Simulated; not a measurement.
All values below come from PBE-D3(BJ)/def2-SVP. Isolated molecules, 0 K electronic values unless said otherwise. One relaxed conformer stands for a flexible species; it need not be the lowest.

Reference species: Si29H34S (one Si=S double bond) (neutral, multiplicity 1).

* **LUMO**: -3.21 eV
* **HOMO–LUMO gap**: 1.92 eV
* **vertical ionisation energy (Delta-SCF)**: 6.99 eV

The Si=S unit is turned back into SiH2 (giving Si29H36) and one surface H is then replaced by a substituent. Relative to the reference species, the LUMO increases by 0.83 eV; the HOMO–LUMO gap increases by 1.35 eV; the vertical ionisation energy (Delta-SCF) goes up by 0.29 eV.

**Question.** Which substituent was put on? The new species is one of these.
A. Si29H35-vinyl
B. Si29H35-F
C. Si29H35-CH3
D. Si29H35-NH2

**Answer.** D, Si29H35-NH2
